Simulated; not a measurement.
Reaction (redistribution): `O[SiH2]BO[SiH3]` + `O=C[SiH](O)Cl` → `O[SiH2][SiH](O)Cl` + `O=CBO[SiH3]`

Program: an electronic-structure code. Geometries: PBE0-D4/def2-TZVP. ΔE: electronic, gas phase. CCSD(T)/CBS adds triple-zeta CCSD(T) − MP2 to the extrapolated MP2 energy (def2 sets, frozen cores). Functionals use def2-TZVPP. B3LYP here is the variant with VWN-RPA as its local correlation; programs differ in this. One conformer a species, not always the lowest.

```json
{"level": "PBE-D4", "ΔE (kcal/mol)": "-8.5", "difference from CCSD(T)/CBS": "-0.4"}
{"level": "r2SCAN-D4", "ΔE (kcal/mol)": "-8.1", "difference from CCSD(T)/CBS": "0.0"}
{"level": "PBE0-D4", "ΔE (kcal/mol)": "-8.7", "difference from CCSD(T)/CBS": "-0.6"}
{"level": "B3LYP-D4", "ΔE (kcal/mol)": "-8.3", "difference from CCSD(T)/CBS": "-0.2"}
{"level": "ωB97X-V", "ΔE (kcal/mol)": "-8.3", "difference from CCSD(T)/CBS": "-0.2"}
{"level": "ωB97M-V", "ΔE (kcal/mol)": "-8.2", "difference from CCSD(T)/CBS": "-0.1"}
{"level": "B2PLYP", "ΔE (kcal/mol)": "-7.4", "difference from CCSD(T)/CBS": "0.7"}
{"level": "PBE", "ΔE (kcal/mol)": "-7.7", "difference from CCSD(T)/CBS": "0.4"}
{"level": "r2SCAN", "ΔE (kcal/mol)": "-8.0", "difference from CCSD(T)/CBS": "0.1"}
{"level": "PBE0", "ΔE (kcal/mol)": "-8.0", "difference from CCSD(T)/CBS": "0.1"}
{"level": "B3LYP", "ΔE (kcal/mol)": "-6.9", "difference from CCSD(T)/CBS": "1.2"}
{"level": "HF/def2-TZVPP", "ΔE (kcal/mol)": "-6.6", "difference from CCSD(T)/CBS": "1.5"}
{"level": "MP2/def2-TZVPP", "ΔE (kcal/mol)": "-8.0", "difference from CCSD(T)/CBS": "0.1"}
{"level": "SCS-MP2/def2-TZVPP", "ΔE (kcal/mol)": "-7.6", "difference from CCSD(T)/CBS": "0.5"}
{"level": "CCSD/def2-TZVPP", "ΔE (kcal/mol)": "-7.6", "difference from CCSD(T)/CBS": "0.5"}
{"level": "CCSD(T)/def2-TZVPP", "ΔE (kcal/mol)": "-7.8", "difference from CCSD(T)/CBS": "0.3"}
{"level": "HF/def2-QZVPP", "ΔE (kcal/mol)": "-6.4", "difference from CCSD(T)/CBS": "1.7"}
{"level": "MP2/def2-QZVPP", "ΔE (kcal/mol)": "-8.1", "difference from CCSD(T)/CBS": "0.0"}
{"level": "SCS-MP2/def2-QZVPP", "ΔE (kcal/mol)": "-7.6", "difference from CCSD(T)/CBS": "0.5"}
{"level": "HF/CBS(def2)", "ΔE (kcal/mol)": "-6.4", "difference from CCSD(T)/CBS": "1.7"}
{"level": "MP2/CBS(def2)", "ΔE (kcal/mol)": "-8.3", "difference from CCSD(T)/CBS": "-0.2"}
{"level": "CCSD/CBS(def2)", "ΔE (kcal/mol)": "-7.9", "difference from CCSD(T)/CBS": "0.2"}
{"level": "CCSD(T)/CBS", "ΔE (kcal/mol)": "-8.1", "difference from CCSD(T)/CBS": "0"}
```

Largest T1 diagnostic among the species: 0.015.

The D4 term adds −1.3 kcal/mol with B3LYP and −0.7 kcal/mol with PBE0; it sums over pairs of atoms, weighted by their polarisabilities, and B3LYP, whose exchange is more repulsive, gets the larger term. In def2-TZVPP, CCSD(T) changes the Hartree–Fock value by −1.2 kcal/mol (the triples alone add −0.2 kcal/mol) and MP2 changes it by −1.4 kcal/mol.

CCSD(T)/CBS has its own doubt, a few kJ/mol and more with outer-core shells, so smaller differences from it don't rank the levels.

Wall-clock times of runs on species here (8 to 12 atoms): PBE-D4/def2-TZVPP single point (4 runs), 2.2 to 3.1 s each; B3LYP-D4/def2-TZVPP single point (4 runs), 3.7 to 6 s each; wB97X-V/def2-TZVPP single point (4 runs), 6 to 10 s each; wB97M-V/def2-TZVPP single point (4 runs), 8.5 to 15 s each; PBE0-D4/def2-TZVP relaxation (4 runs), 24 to 85 s each; CCSD(T)/def2-TZVPP single point (4 runs), 77 s to 3.8 min each. They ran on 2 to 4 threads of various Arm Neoverse and Intel Xeon processors (where recorded). Some hosts were shared, so the times are rough. The program was a development build.
